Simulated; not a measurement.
Values are calculated unless marked as measured or tabulated.
All-electron atom: Mo3+ in [Kr] 4d3. Code: a radial shooting solver on a logarithmic mesh with Libxc functionals. Model: Dirac Kohn-Sham, BP86, spin-unpolarised, spherical densities, finite nucleus; open shells are shared between the two j in proportion to 2j + 1; Fermi nuclear charge, rms radius 4.4091 fm.

Spin-orbit splittings of the eigenvalues, e(l+1/2) - e(l-1/2), with zeta = 2 splitting/(2l+1) and mean radii in bohr:

shell,occ.,splitting (eV),zeta (eV),<r> j=l-1/2,<r> j=l+1/2
2p,6,106.6,71.07,0.1307,0.1353
3p,6,17.56,11.71,0.4233,0.4338
3d,10,3.325,1.330,0.4131,0.4166
4p,6,2.590,1.727,1.193,1.221
4d,3,0.2881,0.1153,1.598,1.610
5p,0,0.4154,0.2769,3.077,3.134

Timing: the calculation behind this needed 0.12 s (wall time) on one thread (processor not recorded).
